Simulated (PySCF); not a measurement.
AsF3H3In, neutral, multiplicity 1. Atoms are numbered in the order given.

```xyz
8

In     0.0000     0.0000     0.8677
F      1.6843    -0.9725     1.1243
F     -1.6843    -0.9725     1.1243
F      0.0000     1.9449     1.1243
As     0.0000     0.0000    -1.9635
H      0.0000    -1.3237    -2.6928
H      1.1463     0.6618    -2.6928
H     -1.1463     0.6618    -2.6928
```
Charge 0, spin multiplicity 1.

Coordinates come from a B3LYP-D3(BJ)/def2-SVP optimisation. The structure was generated by enumeration; whether it is a known compound was not checked. The def2 effective core potentials stand for the cores of In; spin–orbit coupling is left out.

Computed with PBE/def2-TZVP run with PySCF.

Symmetry labels are those of the subgroup Cs that the program uses (full group C3v).

Computed valence orbital energies around the gap with their symmetry:
| orbital | symmetry | energy (eV) |
|---|---|---|
| HOMO−7 | A' | -9.34 |
| HOMO−6 | A' | -9.25 |
| HOMO−5 | A" | -8.32 |
| HOMO−4 | A' | -8.32 |
| HOMO−3 | A" | -8.27 |
| HOMO−2 | A" | -8.21 |
| HOMO−1 | A' | -8.21 |
| HOMO | A' | -8.12 |
| LUMO | A' | -3.17 |
| LUMO+1 | A" | -1.80 |
| LUMO+2 | A' | -1.80 |
| LUMO+3 | A' | -1.28 |
